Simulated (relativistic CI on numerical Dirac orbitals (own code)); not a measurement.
# Forbidden transitions in Rn14+

Computed by Dirac-Coulomb-Breit CI, orbitals from a KLI potential per configuration, QED by a radiative potential, unscaled Slater integrals (own radial code, finite nucleus).

Configuration list (outside the closed core [Kr] 4d10 4f14): 5s2.5p6.5d4, 5s2.5p6.5d3.5f, 5s2.5p5.5d5, 5s2.5p6.5d3.6s, 5s2.5p6.5d3.6p, 5s2.5p6.5d3.5g, 5s.5p6.5d5, 5s2.5p5.5d4.5f, 5s2.5p6.5d2.5f.6s, 5s2.5p6.5d2.6s.6p, 5s2.5p6.5d3.6d, 5s2.5p5.5d4.5g, 5s2.5p6.5d3.7s, 5s.5p6.5d4.5f, 5s2.5p5.5d4.6s, 5s2.5p6.5d3.7p, 5s2.5p6.5d3.6f, 5s2.5p6.5d3.8s, 5s2.5p6.5d2.5f2, 5s2.5p6.5d.5f3, 5s2.5p6.5d.5f2.6s, 5s2.5p6.5d.5f2.6p, 5s2.5p6.5d.5f2.5g, 5s2.5p6.5d2.6s2, 5s2.5p6.5d.5f.6s2, 5s2.5p6.5d.6s2.6p, 5s2.5p6.5d.5g.6s2, 5s2.5p6.5d2.6p2, 5s2.5p6.5d.5f.6p2, 5s2.5p6.5d.6s.6p2, 5s2.5p6.5d.6p3, 5s2.5p6.5d.5g.6p2, 5p6.5d6, 5p5.5d7. Double excitations out of closed p, d and f shells are left out; levels of such configurations are missing from the list, as are those of other unlisted configurations, and high levels can miss mixing partners. These lack a partner that the ground configuration has and come out too high: 5s2.5p5.5d4.5f, 5s2.5p6.5d3.6d, 5s2.5p5.5d4.5g, 5s2.5p6.5d3.7s, 5s.5p6.5d4.5f.

```csv
λ vac (Å),Lower,Upper,Type,A (s⁻¹),gf,Branching (%)
1400.8,5s2.5p6.5d4 5D_3 [5],5s2.5p6.5d4 3F_2 [17],M1,2.30e+03,3.39e-06,76.4
1409.4,5s2.5p6.5d4 3G_3 [9],5s2.5p6.5d4 3F_2 [25],M1,1.13e+03,1.68e-06,31.2
1450.1,5s2.5p6.5d4 5D_3 [5],5s2.5p6.5d4 3F_4 [16],M1,5.18e+02,1.47e-06,24.0
1601.9,5s2.5p6.5d4 5D_0 [6],5s2.5p6.5d4 3D_1 [21],M1,1.95e+03,2.25e-06,37.6
1741.1,5s2.5p6.5d4 5D_4 [7],5s2.5p6.5d4 3F_4 [19],M1,1.16e+03,4.73e-06,55.9
1850.2,5s2.5p6.5d4 3F_4 [4],5s2.5p6.5d4 3F_3 [14],M1,8.47e+02,3.04e-06,81.7
1858.0,5s2.5p6.5d4 5D_1 [2],5s2.5p6.5d4 3F_2 [8],M1,1.72e+03,4.46e-06,77.5
1859.9,5s2.5p6.5d4 3G_3 [9],5s2.5p6.5d4 3F_4 [19],M1,6.44e+02,3.01e-06,31.1
1978.1,5s2.5p6.5d4 3H_5 [10],5s2.5p6.5d4 1I_6 [22],M1,9.04e+02,6.90e-06,55.7
2039.0,5s2.5p6.5d4 5D_2 [3],5s2.5p6.5d4 3P_1 [11],M1,1.77e+03,3.31e-06,93.6
2075.8,5s2.5p6.5d4 3F_2 [8],5s2.5p6.5d4 3F_3 [18],M1,1.78e+03,8.07e-06,46.8
2078.8,5s2.5p6.5d4 3H_5 [10],5s2.5p6.5d4 3G_5 [20],M1,5.22e+02,3.72e-06,30.2
2101.2,5s2.5p6.5d4 3G_3 [9],5s2.5p6.5d4 3F_3 [18],M1,1.41e+03,6.52e-06,36.9
2109.5,5s2.5p6.5d4 5D_1 [2],5s2.5p6.5d4 5D_0 [6],M1,4.08e+03,2.72e-06,100.0
2210.2,5s2.5p6.5d4 3H_6 [12],5s2.5p6.5d4 1I_6 [22],M1,7.18e+02,6.83e-06,44.2
2410.5,5s2.5p6.5d4 5D_4 [7],5s2.5p6.5d4 3F_4 [16],M1,1.36e+03,1.06e-05,62.8
2429.9,5s2.5p6.5d4 3F_4 [4],5s2.5p6.5d4 3H_5 [10],M1,5.98e+02,5.83e-06,98.0
2623.1,5s2.5p6.5d4 5D_2 [3],5s2.5p6.5d4 3G_3 [9],M1,5.33e+02,3.85e-06,45.1
3210.9,5s2.5p6.5d4 5D_3 [5],5s2.5p6.5d4 3G_3 [9],M1,6.40e+02,6.92e-06,54.1
3274.5,5s2.5p6.5d4 3F_4 [4],5s2.5p6.5d4 5D_4 [7],M1,8.36e+02,1.21e-05,86.0
```

Terms are leading LS components. Brackets give the number of a level in order of energy, since labels repeat. The list gives strong lines, with weight on those to low levels, among the lowest 400 of 11259 levels, so that lines to higher ones, which can be the strongest, are missing. Levels whose partners in the same complex of configurations lie outside the list can be far off, and so can their lines. Rates are taken at the computed energies, electric ones in the length gauge.

At this charge energies of transitions that change n are usually good to better than 1 %, and those within a shell (Δn = 0) to a few per cent. Terms inside the open d or f shell come out 10 to 20 % too wide with unscaled integrals. Levels and lines within the n = 5 or 6 shells can be off by up to 10 % or somewhat more, and those that change n by about 2 %, since core polarisation is missing.

LS names give the leading component of a level, which can be under half, so a name can repeat, a term be missing and a line seem to break the LS rules.

Time and hardware: the calculation behind this took 19 s of wall time on one thread of Arm Neoverse V1. The host was shared with other jobs.
